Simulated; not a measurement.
Reactions of `C[S][GaH][Cl]`.

Computed with an electronic-structure code on PBE0-D4/def2-TZVP structures; ΔE is electronic, products minus reactants. CCSD(T)/CBS is the MP2 limit (def2-TZVPP, def2-QZVPP) plus CCSD(T) − MP2 in def2-TZVPP, frozen cores. This one scheme is used for every species. Functionals use def2-TZVPP. def2 core potentials past Kr. For Ga, I, Se outer-core shells are correlated without core-valence functions, which leaves a few kJ/mol of doubt a bond. Scalar relativity is left out up to krypton. Each species was taken in one conformer, which may not be the lowest.

```
                                                                 reaction  CCSD(T)/CBS(def2) (eV)
                    `C[S][GaH][Cl]` + `C[SeH]` → `C[Se][GaH][Cl]` + CH₃SH                       ?
                `C[S][GaH][Cl]` + `C=CCCF` → `C=C[CH2][GaH][Cl]` + `CSCF`                    1.07
                 `C[S][GaH][Cl]` + `CB(O)O` → `[OH][GaH][Cl]` + `CSB(C)O`                    0.81
                      `C[S][GaH][Cl]` + `BC#N` → `N#[C][GaH][Cl]` + `BSC`                       ?
                          `C[S][GaH][Cl]` + H₂S → `[SH][GaH][Cl]` + CH₃SH                       ?
             `C[S][GaH][Cl]` + `C[SiH3]` → `[SiH3][CH2][GaH][Cl]` + CH₃SH                    0.91
`C[S][GaH][Cl]` + `[SiH3]C[SiH2]I` → `[SiH3][CH2][GaH][Cl]` + `CS[SiH2]I`                    0.34
               `C[S][GaH][Cl]` + `C=CBCl` → `C=CB(C)Cl` + `[SH][GaH][Cl]`                   -0.63
              `C[S][GaH][Cl]` + `OB(Cl)Cl` → `[Cl][GaH][Cl]` + `CSB(O)Cl`                   -0.16
                    `C[S][GaH][Cl]` + `BSC=C` → `B[S][GaH][Cl]` + `C=CSC`                    0.13
```

**Question.** Fill in the missing values. (Estimate.)

**Answer.** The calculation gave: `C[S][GaH][Cl]` + `C[SeH]` → `C[Se][GaH][Cl]` + CH₃SH: -0.17 eV; `C[S][GaH][Cl]` + `BC#N` → `N#[C][GaH][Cl]` + `BSC`: -0.02 eV; `C[S][GaH][Cl]` + H₂S → `[SH][GaH][Cl]` + CH₃SH: +0.02 eV.

Largest T1 diagnostic: 0.014, for `BC#N`.

Wall times of runs on species here (3 to 12 atoms): PBE0-D4/def2-TZVPP single point (27 runs), 0.25 to 6 s each on 2 to 4 threads; PBE0-D4/def2-TZVP vibrational analysis (25 runs), 2.9 s to 3.9 min each on 2 to 4 threads, plus one NVIDIA H100 GPU for one of the runs. They ran on various AMD EPYC, Arm Neoverse and Intel Xeon processors (where recorded). Some hosts and some GPUs were shared, so the times are rough. The program was a development build.
